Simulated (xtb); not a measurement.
xtb input:

```bash
xtb mol.xyz --gfn 2 --ohess tight --chrg -1 --uhf 0
```
mol.xyz:
```
3

Si    -0.35687579    -0.26221985     0.03502968
O     -0.60981641     1.22959128    -0.02027892
H      0.93207984    -0.93387717     0.03138423
```

Problem. What final total energy does it print?

Solution. -6.46933 Eh (GFN2-xTB). This is the energy after optimisation, which at this level stretches Si–H far beyond a normal bond length and leaves a hydride-like H (charge -0.76 e) loosely bound to SiO.
